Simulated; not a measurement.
Someone proposes this structure and relaxes it. [GaH2Cl2]−, start shape: square planar, trans Cl/H, Cl/H.

```xyz
5

Ga    -0.1388    -0.1388     0.0000
Cl     2.0504    -0.1388     0.0000
Cl    -0.1388     2.0504     0.0000
H     -1.6341    -0.1388     0.0000
H     -0.1388    -1.6341     0.0000
```
Charge -1, spin multiplicity 1.

Task: Does this structure survive relaxation with PBE/def2-TZVPD, restricted, and what comes out?

Result: After 7 energy evaluations the energy has fallen by 17.2 kcal/mol and the intended bonds are there, in a shape that is four-coordinate with largest angles of 172° and 172°, trans Cl/H, Cl/H. The end point (C2v): first-order saddle, 563i cm⁻¹. The lowest imaginary mode moves mainly H4, H5. The symmetry of the start probably held the run here.
Followed downhill from there, the structure relaxes by a further 41.3 kcal/mol and now the bonds are those of the previous point, in a shape that is four-coordinate with largest angles of 121° and 107° (now against before: Cl–Ga 2.29 against 2.38 Å; Ga–H 1.60 against 1.64 Å; sorted bond angles differing by up to 65°). The end point (C2v): minimum.

Final distances Ga1–Cl2 2.292 Å, Ga1–Cl3 2.292 Å, Ga1–H4 1.596 Å, Ga1–H5 1.596 Å; angles at Ga1 107, 107, 107, 107, 107, 121°.

Bonds are judged by distance (1.2 times the sum of covalent radii, 1.32 for bridging hydrogen, 1.5 where pieces are held stiffly; atoms across a flat four-ring of two O, N, S or halogen bridges, and doubly bridged s-block atoms, are not joined).
